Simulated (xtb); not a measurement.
HCl3OTi (SMILES [OH][Ti]([Cl])([Cl])[Cl]), singlet, at a GFN2-xTB geometry (such geometries of metal compounds can be far from the true shape), atoms displaced at random by about 0.06 Å a coordinate; GFN2-xTB run with xtb 6.7.1.

This input is right and runs as meant.

xtb was given this input:
```
$ xtb mol.xyz --gfn 2 --chrg 0 --uhf 0 --opt --json

# file mol.xyz
6

Ti    -0.30507987     0.26522742    -0.00366513
Cl     1.31218712     1.43213991    -0.64801092
Cl     0.38799439    -0.56670698     1.85510586
Cl    -0.32839651    -1.55010897    -1.24365530
O     -1.85644139     0.93135837     0.04639854
H     -2.56789511     1.46147460     0.14609079
```

It converges to -20.06789 Eh.

Edit:
```diff
-$ xtb mol.xyz --gfn 2 --chrg 0 --uhf 0 --opt --json
+$ xtb mol.xyz --gfn 3 --chrg 0 --uhf 0 --opt --json
```

Problem. Predict the outcome of the edited job.

Solution. --gfn 3 names no method. The program accepts it and gives the same energy as the correct input, -20.06789 Eh, so here the slip does no harm.

Edit:
```diff
-$ xtb mol.xyz --gfn 2 --chrg 0 --uhf 0 --opt --json
+$ xtb mol.xyz --gfn 2 --chrg 0 --uhf 0 --opt --gnf2 --json
```

Problem. What does the program do after this edit?

Solution. An option is misspelt. The program ignores the option; the run is otherwise unchanged.

Edit:
```diff
-$ xtb mol.xyz --gfn 2 --chrg 0 --uhf 0 --opt --json
+$ xtb mol.xyz --gfn 2 --chrg 0 --uhf 0 --opt --iterations 3 --json
```

Problem. Predict the outcome of the edited job.

Solution. --iterations 3 is too few SCF cycles. The run doesn't converge: `-1- scf: Self consistent charge iterator did not converge`.
